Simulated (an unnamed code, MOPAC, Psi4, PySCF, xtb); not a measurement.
Noncovalent pair: CH4O (SMILES CO) (first 6 atoms) with CH6Si (SMILES C[SiH3]); geometry from B3LYP-D3(BJ)/def2-TZVP.
(charge 0, multiplicity 1):
```xyz
14

C      0.337    -0.271    -0.276
O      0.530     0.784     0.658
H     -0.214    -1.109     0.162
H      1.327    -0.621    -0.565
H     -0.186     0.071    -1.176
H     -0.331     1.108     0.943
C      1.312     0.353     3.991
Si    -0.407    -0.299     3.649
H      1.780     0.659     3.055
H      1.932    -0.415     4.458
H      1.278     1.213     4.662
H     -1.261     0.743     3.018
H     -1.081    -0.713     4.906
H     -0.376    -1.473     2.743
```

Counterpoise-corrected where a basis set is named; no monomer relaxation. Rows marked so take none.

Cores are frozen in the correlated methods. CBS(a, b) extrapolates the correlation energy as X⁻³ and adds the Hartree–Fock energy of set b. Rows in 6-31G* carry no dispersion term and start afresh at each structure (6-31G* with six Cartesian d functions). The state reached by PM3 isn't checked.

The values were computed with the unnamed code with Gaussian orbitals; MOPAC for PM3 (differences of heats of formation); Psi4 for SAPT; PySCF for 6-31G* rows, the dispersion terms; xtb for the GFN methods.

| level | interaction energy (meV) |
|---|---|
| PM3 | 7.1 |
| GFN1-xTB | -198.7 |
| HF/6-31G* (no counterpoise) | -62.4 |
| BLYP-D4/def2-TZVPPD | -114.1 |
| BHLYP/def2-TZVPPD | ? |
| MP2/CBS(aug-cc-pV(D+d)Z, aug-cc-pV(T+d)Z) | -116.3 |
| CCSD/aug-cc-pV(D+d)Z | -81.8 |
| MP2/CBS(aug-cc-pV(D+d)Z, aug-cc-pV(T+d)Z) + ΔCCSD(T)/aug-cc-pV(D+d)Z | ? |
| SAPT0/jun-cc-pV(D+d)Z | -81.9 |

Problem. What belongs in the gaps?

Solution. 
- BHLYP/def2-TZVPPD, interaction energy (meV): -50.4
- MP2/CBS(aug-cc-pV(D+d)Z, aug-cc-pV(T+d)Z) + ΔCCSD(T)/aug-cc-pV(D+d)Z, interaction energy (meV): -119.5
